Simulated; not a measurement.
A made-up structure of C2H5BS, closed shell:

C1  (0.787, 0.787, -0.123)
C2  (0.100, 0.169, 0.795)
B3  (-0.504, -0.871, 0.409)
S4  (-1.089, -0.944, -1.280)
H5  (0.944, 0.615, -1.249)
H6  (1.249, 1.467, 0.210)
H7  (0.029, 0.361, 1.915)
H8  (-0.616, -1.725, 1.258)
H9  (-0.900, 0.142, -1.934)
(Å)

It is relaxed with PBE-D4/def2-SVP and then PBE0-D4/def2-TZVP. Atoms count as bonded within 1.22 times the sum of their covalent radii (H–H: 0.88 Å). The end point is not checked to be a true minimum.

**Question.** Does its bonding change? (A judgement: the text doesn't fix the answer.)

**Answer.** Computed: No: no bond forms or breaks.

Where it ends: The first stage lowers the energy by 4.44 eV in 10 steps. It ends as C₂H₅BS ([CH2][CH][BH][SH]):
| atom | x (Å) | y (Å) | z (Å) |
| --- | --- | --- | --- |
| C1 | 0.9395 | 0.9677 | -0.0449 |
| C2 | 0.1659 | 0.2375 | 0.7599 |
| B3 | -0.6416 | -1.0044 | 0.3209 |
| S4 | -1.3436 | -1.2525 | -1.2945 |
| H5 | 1.0282 | 0.7494 | -1.1058 |
| H6 | 1.5403 | 1.7942 | 0.3219 |
| H7 | 0.1706 | 0.4912 | 1.8194 |
| H8 | -0.8474 | -1.9101 | 1.0739 |
| H9 | -1.0119 | -0.0730 | -1.8508 |

Labels in which every atom is bracketed show which atoms are joined, not bond orders.

For scale, one of the runs: PBE0-D4/def2-TZVP relaxation, 160 basis functions, launched by `dft run in.yaml --threads 2 --pin off --events-out ev --progress --plain --max-ram 4352MiB`. The run took about 24 s on 2 CPU threads of an Arm Neoverse V2 (shared host).
